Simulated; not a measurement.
The structure below was handed to an optimiser as a first guess. C2H11NSi2 (intended: SMILES C[C@H](N)[SiH2][SiH3]), every atom displaced at random, sigma 0.45 A.

```xyz
16

C     -1.9029     0.9636    -0.3669
C     -0.8526     0.9732    -0.4656
N     -0.2427     0.3508    -1.0476
Si     0.1779    -1.1738     1.0213
Si     2.4706    -1.0045    -0.1794
H     -2.6701     1.2123     1.4306
H     -1.5415     1.2670     1.1849
H     -2.4257     1.2590     0.5923
H     -0.4045     1.6720    -0.6061
H     -1.8953    -0.3158    -0.8352
H      0.9814     0.0998    -2.3140
H     -0.3794    -2.6107     0.8556
H      0.7385    -0.2972     2.0054
H      2.5328    -0.9160    -1.8371
H      2.3772    -1.9950     0.3245
H      3.0365     0.5153     0.2374
```
Charge 0, spin multiplicity 1.

Task: What does the optimisation end at, by PBE0/def2-TZVP, restricted?

Result: After 63 energy evaluations the energy has fallen by 32.36 eV and it ends as a complex of C2H9NSi2 + H2 (closest contact C2···H7 3.1 Å), SMILES C=CN[SiH2][SiH3].[H][H]. Against the start: No longer counted as bonds: H6–H8 (0.87 → 4.33 Å). Newly counted as bonds: C1–H10 (1.36 → 1.08 Å), N3–Si4 (2.60 → 1.74 Å), N3–H11 (1.78 → 1.00 Å), H6–H7 (1.16 → 0.75 Å). The end point (C1): minimum of the loosely bound pieces.

Final geometry:
```xyz
16

C     -2.4275     0.3435    -0.5769
C     -1.3048     0.9761    -0.9201
N     -0.0144     0.5185    -0.7231
Si     0.4215    -0.9992     0.0016
Si     2.7581    -1.1522     0.0457
H     -1.1088     2.0837     2.6650
H     -1.3901     1.7813     2.0418
H     -3.3862     0.7977    -0.7821
H     -1.3648     1.9486    -1.4012
H     -2.4276    -0.6280    -0.0946
H      0.7061     1.1427    -1.0403
H     -0.1552    -2.1349    -0.7726
H     -0.1272    -1.1001     1.3834
H      3.3209    -1.0686    -1.3300
H      3.1523    -2.4553     0.6445
H      3.3479    -0.0538     0.8590
```

Another start of this set ends 0.83 eV lower at this level (the intended structure, SMILES C[C@H](N)[SiH2][SiH3]; C1). Distances between the pieces and their soft modes are only loosely converged. Bonds are judged by distance (1.2 times the sum of covalent radii, 1.32 for bridging hydrogen, 1.5 where pieces are held stiffly; atoms across a flat four-ring of two O, N, S or halogen bridges, and doubly bridged s-block atoms, are not joined).
